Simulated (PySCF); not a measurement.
# Basis-set dependence of population analyses: `C#[N+][B@H-](Br)C#N`

Compound: C2H2BBrN2.
SMILES with atom numbers: `[CH:1]#[N+:2][B@H-:3]([Br:4])[C:5]#[N:6]` (hydrogens: H7 on C1; H8 on B3)

PBE0 throughout (PySCF), one geometry, spherical d and f functions. Geometry: PBE0-D3(BJ)/def2-SVP; no solvent, vibrations or thermal averaging. The calculation is non-relativistic, for bromine too. The first 7 of 8 kinds of atom are listed.

Mulliken charges (e):

```json
{"basis": "STO-3G", "functions": "45", "C1": "+0.155", "N2": "-0.095", "B3": "+0.113", "Br4": "-0.134", "C5": "-0.028", "N6": "-0.218", "H7": "+0.225"}
{"basis": "pcSseg-0", "functions": "74", "C1": "+0.156", "N2": "-0.374", "B3": "+0.335", "Br4": "-0.178", "C5": "-0.063", "N6": "-0.380", "H7": "+0.392"}
{"basis": "6-31G", "functions": "76", "C1": "+0.091", "N2": "-0.223", "B3": "-0.017", "Br4": "-0.034", "C5": "+0.041", "N6": "-0.291", "H7": "+0.378"}
{"basis": "6-31G*", "functions": "106", "C1": "+0.112", "N2": "-0.146", "B3": "+0.056", "Br4": "-0.200", "C5": "+0.107", "N6": "-0.333", "H7": "+0.365"}
{"basis": "cc-pVDZ", "functions": "107", "C1": "+0.150", "N2": "+0.103", "B3": "+0.011", "Br4": "-0.204", "C5": "-0.061", "N6": "-0.165", "H7": "+0.178"}
{"basis": "def2-SVP", "functions": "112", "C1": "+0.055", "N2": "+0.188", "B3": "+0.015", "Br4": "-0.220", "C5": "-0.111", "N6": "-0.083", "H7": "+0.171"}
{"basis": "aug-cc-pVDZ", "functions": "169", "C1": "-0.048", "N2": "+0.390", "B3": "-0.329", "Br4": "-0.360", "C5": "+0.201", "N6": "-0.451", "H7": "-0.024"}
{"basis": "def2-TZVP", "functions": "215", "C1": "-0.053", "N2": "+0.228", "B3": "-0.091", "Br4": "-0.177", "C5": "-0.167", "N6": "-0.051", "H7": "+0.267"}
{"basis": "cc-pVTZ", "functions": "221", "C1": "+0.021", "N2": "+0.170", "B3": "-0.022", "Br4": "-0.202", "C5": "-0.132", "N6": "-0.108", "H7": "+0.251"}
```

IAO charges (e):

```tsv
basis	functions	C1	N2	B3	Br4	C5	N6	H7
STO-3G	45	+0.116	+0.054	-0.215	-0.028	-0.024	-0.169	+0.230
pcSseg-0	74	+0.131	+0.055	-0.172	-0.129	+0.035	-0.224	+0.257
6-31G	76	+0.116	+0.052	-0.160	-0.131	+0.028	-0.224	+0.267
6-31G*	106	+0.127	+0.047	-0.136	-0.145	+0.029	-0.227	+0.261
cc-pVDZ	107	+0.116	+0.058	-0.145	-0.139	+0.026	-0.222	+0.260
def2-SVP	112	+0.125	+0.062	-0.149	-0.137	+0.028	-0.222	+0.253
aug-cc-pVDZ	169	+0.117	+0.058	-0.144	-0.142	+0.037	-0.238	+0.264
def2-TZVP	215	+0.119	+0.055	-0.144	-0.139	+0.036	-0.237	+0.264
cc-pVTZ	221	+0.118	+0.055	-0.144	-0.140	+0.034	-0.234	+0.265
```

Question: Which scheme is steadiest as the basis changes?

Answer: Largest range over the bases for any column: IAO 0.12 e, Mulliken 0.76 e. IAO charges move least and Mulliken charges most, counted in e. Without the minimal STO-3G basis the ranges are IAO 0.04, Mulliken 0.76 e.

Question: How much do the charges still move between the two largest bases, def2-TZVP and cc-pVTZ?

Answer: At most, over all atoms: Mulliken 0.074 e, IAO 0.003 e.

Question: What do the same runs give for the total energy, the frontier levels and the dipole moment?

Answer: 
| basis | energy (Eh) | HOMO (eV) | LUMO (eV) | μ (D) |
| --- | --- | --- | --- | --- |
| STO-3G | -2754.6075 | -4.56 | -0.03 | 7.91 |
| pcSseg-0 | -2782.0169 | -7.57 | -2.51 | 8.99 |
| 6-31G | -2784.9247 | -7.56 | -2.27 | 8.80 |
| 6-31G* | -2785.0551 | -7.58 | -2.16 | 8.64 |
| cc-pVDZ | -2785.3537 | -7.53 | -2.22 | 8.48 |
| def2-SVP | -2784.8969 | -7.52 | -2.31 | 8.53 |
| aug-cc-pVDZ | -2785.3672 | -7.75 | -2.50 | 8.56 |
| def2-TZVP | -2785.4443 | -7.73 | -2.43 | 8.60 |
| cc-pVTZ | -2785.4835 | -7.71 | -2.40 | 8.58 |

The dipole is fixed by the density alone, so its range of 1.08 D shows that the density itself changes with the basis, not only its division among atoms.

Time and hardware: 9 timed runs behind this (inputs of 8 atoms) needed 2.9 to 22 s of wall time each (median 7.7 s), on one thread of Arm Neoverse V2. For example: PBE0/STO-3G NMR shielding, 2.9 s; PBE0/6-31G NMR shielding, 5.3 s; PBE0/6-31G* NMR shielding, 7.7 s; PBE0/cc-pVDZ NMR shielding, 8.5 s; PBE0/aug-cc-pVDZ NMR shielding, 15 s; PBE0/cc-pVTZ NMR shielding, 22 s. The times give a sense of scale, and aren't a controlled comparison. The hosts were shared with other jobs.
